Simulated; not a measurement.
One change: `[AlH2][SiH]1CBC1` becomes `B1C[SiH2]C1`.

PBE0-D4/def2-TZVP geometries, multiplicity 1.

| property | `[AlH2][SiH]1CBC1` |
| --- | --- |
| HOMO energy (PBE/def2-TZVPP) / eV | -6.27 |
| HOMO–LUMO gap (PBE0/def2-TZVPP) / eV | 5.13 |
| LUMO energy (ωB97M-V/def2-TZVPP) / eV | -0.59 |
| ideal-gas entropy at 298 K and 1 bar (rigid rotor, harmonic PBE0-D4/def2-TZVP) / J/(mol·K) | 369 |
| HOMO energy (ωB97M-V/def2-TZVPP) / eV | -9.34 |
| HOMO energy (B3LYP/def2-TZVPP) / eV | -7.13 |

Question: What does the change do to each property? (Estimate.)

Answer: the program gave:
```tsv
property	`B1C[SiH2]C1`	shift
HOMO energy (PBE/def2-TZVPP) / eV	-6.71	-0.44
HOMO–LUMO gap (PBE0/def2-TZVPP) / eV	6.98	1.85
LUMO energy (ωB97M-V/def2-TZVPP) / eV	0.94	1.53
ideal-gas entropy at 298 K and 1 bar (rigid rotor, harmonic PBE0-D4/def2-TZVP) / J/(mol·K)	294	-75
HOMO energy (ωB97M-V/def2-TZVPP) / eV	-10.16	-0.82
HOMO energy (B3LYP/def2-TZVPP) / eV	-7.74	-0.61
```

With PBE0 the HOMO falls by 0.61 eV and the LUMO rises by 1.24 eV, so the gap widens by about 1.85 eV. PBE moves the HOMO by -0.44 eV and ωB97M-V by -0.82 eV. The zero-point energy changes by -15.1 kJ/mol with -6 modes. Modes under 60 cm⁻¹, often nearly free rotors, make the harmonic entropy too high.

Positive LUMOs are unbound, so they and the gaps depend on the basis.

B3LYP here is the variant with VWN-RPA as its local correlation; programs differ in this.

Wall times of runs on species here (11 to 13 atoms): PBE0-D4/def2-TZVPP single point (2 runs), 1.5 to 6 s each; B97M-V/def2-TZVPP single point (2 runs), 3.4 to 18 s each; PBE0-D4/def2-TZVP relaxation (2 runs), 14 to 42 s each; PBE0-D4/def2-TZVP vibrational analysis (2 runs), 79 s to 3.4 min each. They ran on 2 to 4 threads of AMD EPYC 9R45 or Arm Neoverse V1. The hosts were shared, so the times are rough. The program was a development build.
